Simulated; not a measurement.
All-electron atom: Po26+ in [Kr] 4d10 4f12.

Calculated with a radial shooting solver on a logarithmic mesh with Libxc functionals: scalar-relativistic Kohn-Sham, exchange-only LDA, spin-polarised, spherical densities, point nucleus; open shells are filled with parallel spins first (spin-orbit coupling, left out, can overturn this in heavy ions).

Energy parts (hartree):
part                   energy
total             -21875.5111
kinetic            24948.4535
electron-nucleus  -53187.7643
Hartree             6719.4034
exchange            -355.6037

Orbitals (lengths in bohr, moments of r in powers of bohr; r(max) is where P^2 peaks; r(90%) holds 90 % of the orbital's charge):
| orbital | occ. | eigenvalue (hartree) | <r> | <1/r> | r(90%) | r(max) |
|---|---|---|---|---|---|---|
| 1s up | 1 | -3453.283 | 0.01554 | 105.3 | 0.0285 | 0.009478 |
| 1s down | 1 | -3453.283 | 0.01554 | 105.3 | 0.0285 | 0.009478 |
| 2s up | 1 | -645.5611 | 0.06538 | 24.75 | 0.102 | 0.05525 |
| 2s down | 1 | -645.5564 | 0.06538 | 24.75 | 0.102 | 0.05525 |
| 2p up | 3 | -554.7600 | 0.05967 | 21.54 | 0.0974 | 0.04622 |
| 2p down | 3 | -554.7562 | 0.05967 | 21.54 | 0.0974 | 0.04622 |
| 3s up | 1 | -176.8049 | 0.1686 | 9.175 | 0.247 | 0.1558 |
| 3s down | 1 | -176.7244 | 0.1685 | 9.178 | 0.247 | 0.1558 |
| 3p up | 3 | -150.9478 | 0.1709 | 8.251 | 0.255 | 0.1564 |
| 3p down | 3 | -150.8654 | 0.1708 | 8.254 | 0.255 | 0.1564 |
| 3d up | 5 | -125.4468 | 0.1548 | 7.731 | 0.240 | 0.1273 |
| 3d down | 5 | -125.3820 | 0.1548 | 7.734 | 0.240 | 0.1273 |
| 4s up | 1 | -60.59164 | 0.3652 | 4.024 | 0.522 | 0.3472 |
| 4s down | 1 | -60.46891 | 0.3653 | 4.022 | 0.522 | 0.3473 |
| 4p up | 3 | -51.96057 | 0.3877 | 3.624 | 0.559 | 0.3662 |
| 4p down | 3 | -51.84367 | 0.3879 | 3.622 | 0.559 | 0.3663 |
| 4d up | 5 | -42.29341 | 0.4003 | 3.300 | 0.590 | 0.3689 |
| 4d down | 5 | -42.17895 | 0.4006 | 3.297 | 0.591 | 0.3690 |
| 4f up | 7 | -31.75677 | 0.3953 | 2.990 | 0.608 | 0.3224 |
| 4f down | 5 | -31.63310 | 0.3958 | 2.987 | 0.609 | 0.3227 |

The highest occupied level is 4f down at -860.78 eV. The density falls to 0.001 e/bohr^3 at r = 1.27 bohr. Spin moment in Bohr magnetons: 2.

Timing: the calculation behind this took 0.23 s of wall time on one thread (processor not recorded).
